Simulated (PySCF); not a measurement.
# Simulated absorption spectrum

Species: CH₃F₃P₄.
SMILES: `P1P(PP1)C(F)(F)F`

Computed with TDDFT PBE0/def2-SVPD, vertical, gas phase, core orbitals frozen in the response (PySCF). Isolated species at its GFN2-xTB geometry (one conformer only).

Computed states:

| state | E (eV) | f |
| --- | --- | --- |
| S1 | 3.97 | 0.0050 |
| S2 | 4.09 | 0.0066 |
| S3 | 4.62 | 0.0013 |
| S4 | 4.77 | 0.0006 |
| S5 | 4.93 | 0.013 |
| S6 | 5.22 | 0.035 |
| S7 | 5.29 | 0.023 |
| S8 | 5.50 | 0.0026 |

Broadening: Gaussians 0.5 eV wide at half height, area fixed by f = 4.319×10⁻⁹ ∫ε dν̃. The width is an assumption, not a result. The curve ends short of the highest state used, and states not computed would add to its high-energy end.

(1) What does the envelope look like, and where are its maxima?

(2) On this curve, what absorbance would a 10⁻⁴ mol/L sample give at 308 nm over a 1 cm path?

(3) Does any computed singlet lie in the visible range?

(4) Coming from long wavelengths, where does ε first pass 100 L mol⁻¹ cm⁻¹?

Results:

(1) 
```tsv
E (eV)	ε (L mol⁻¹ cm⁻¹)
3.22	1
3.28	2
3.34	4
3.39	8
3.45	17
3.51	35
3.57	64
3.63	109
3.68	162
3.74	242
3.80	337
3.86	435
3.92	523
3.97	576
4.03	606
4.09	594
4.15	543
4.21	465
4.27	379
4.32	313
4.38	254
4.44	227
4.50	239
4.56	294
4.61	374
4.67	516
4.73	710
4.79	963
4.85	1278
4.90	1587
```

Maxima: 307 nm (4.04 eV), ε about 610, made up of S1 (42%) and S2 (57%) (ε in L mol⁻¹ cm⁻¹; maxima over ε = 5, shares over 10%). At its high-energy end, 4.90 eV, the curve is still rising (ε about 1600, from S5, S6 and S7).

(2) 308 nm is 4.025 eV, where ε is about 610 L mol⁻¹ cm⁻¹, so A = ε c l ≈ 0.061 (Beer–Lambert, with the gas-phase spectrum and the assumed width).

(3) No computed singlet lies in the visible range (380 to 750 nm); the lowest, at 312 nm, stands 0.71 eV above its violet end (3.26 eV).

(4) At about 342 nm (3.62 eV), 0.35 eV below S1.

The run took 41 s wall on one thread, x86-64 server, shared host.
